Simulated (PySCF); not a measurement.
Method: PBE0/pcSseg-1 in PySCF (dipole) on a GFN2-xTB geometry, gas phase. One conformer each; commonest isotopes, rigid rotors.

Species:
1. `C#Cc1nc(C)nnc1C`
2. `[CH:1]1=[CH:2][CH2:3][CH2:4][CH2:5][CH2:6]1` with C1–C2–C3–C4 16°, C2–C3–C4–C5 -47°, C3–C4–C5–C6 64°, C4–C5–C6–C1 -47°
3. `[CH3:1][O:2][C@@H:3]1[CH2:4][C@:5]1([C:6](=[O:7])[Cl:8])[C:9]([F:10])([F:11])[F:12]` with C1–O2–C3–C4 165°, C4–C5–C6–O7 -159°
4. `Cc1cn2c(cc1)cnn2`

Rotational constants (MHz) and dipole components (D):

| set | A | B | C | μa | μb | μc |
| --- | --- | --- | --- | --- | --- | --- |
| P | 4807 | 4615 | 2607 | 0.00 | 0.31 | 0.00 |
| Q | 3611 | 1103 | 849.4 | 4.74 | 2.37 | 0.00 |
| R | 1027 | 735.4 | 553.0 | 0.50 | 3.57 | 0.77 |
| S | 2378 | 1146 | 781.3 | 2.63 | 1.35 | 0.20 |

**Question.** Match each set to its species.

**Answer.** P = 2, Q = 4, R = 3, S = 1.

- 1 (set S): mass 133.1 u, 10 heavy atoms, longest extent 7.8 Å, asymmetric top, Ia, Ib, Ic = 212.5, 441.0, 646.8 u·Å².
- 2 (set P): mass 82.1 u, 6 heavy atoms, longest extent 5.0 Å, C2, asymmetric top, Ia, Ib, Ic = 105.1, 109.5, 193.9 u·Å².
- 3 (set R): mass 202.0 u, 12 heavy atoms, longest extent 6.1 Å, C1, asymmetric top, Ia, Ib, Ic = 492.2, 687.2, 913.9 u·Å².
- 4 (set Q): mass 133.1 u, 10 heavy atoms, longest extent 7.0 Å, Cs, asymmetric top, Ia, Ib, Ic = 140.0, 458.1, 595.0 u·Å².

Point groups hold within 0.08 Å; constants that symmetry makes equal can differ a little in the computed geometry, and forbidden dipole components can keep a residue. No structure here is proved a minimum.

Time and hardware: 4 timed runs behind this (PBE0/pcSseg-1 NMR shielding; inputs of 16 to 18 atoms) took 13 s to 2.2 min of wall time each, on one thread of Arm Neoverse N1 or Arm Neoverse V2 (where recorded). Some hosts were shared with other jobs, which can slow a run.
